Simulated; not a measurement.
Values are calculated unless marked as measured or tabulated.
Excited configurations of the rutherfordium ion Rf2+: one electron is placed in a higher orbital outside [Rn] 5f14 7s1. The ground configuration is [Rn] 5f14 7s2. Code: a radial shooting solver on a logarithmic mesh with Libxc functionals. Model: scalar-relativistic Kohn-Sham, r2SCAN, spin-polarised, spherical densities, finite nucleus; open shells are filled with parallel spins first (spin-orbit coupling, left out, can overturn this in heavy ions); meta-GGA in the generalised Kohn-Sham scheme; Fermi nuclear charge, rms radius 5.95 fm (estimated from 0.836 A^(1/3) + 0.57 fm). Excitation = E - E(ground); binding = E(ion) - E, where the ion is the core of charge +3; n* = 3/sqrt(2 binding) in atomic units, and the quantum defect is n - n*.

\begin{tabular}{lrrrrr}
outer orbital & excitation (eV) & binding (eV) & quantum defect & eigenvalue (eV) & <r> (bohr) \\ \hline
6d & 1.197 & 22.213 & 3.652 & -17.647 & 2.276 \\
6f & 15.286 & 8.123 & 2.117 & -6.420 & 5.370 \\
7p & 6.565 & 16.844 & 4.304 & -14.278 & 3.619 \\
7d & 13.699 & 9.710 & 3.449 & -8.134 & 5.498 \\
7f & 18.133 & 5.276 & 2.182 & -4.418 & 9.662 \\
\end{tabular}

The Delta-SCF ionisation energy is 23.409 eV (NIST Atomic Spectra Database: 23.84 eV, theoretical). Self-interaction in the functional shifts the binding energies and quantum defects, so they are the method's values and not measured ones.

Timing: 7 timed runs behind this took 0.33 to 0.39 s of wall time each (median 0.34 s), on one thread (processor not recorded).
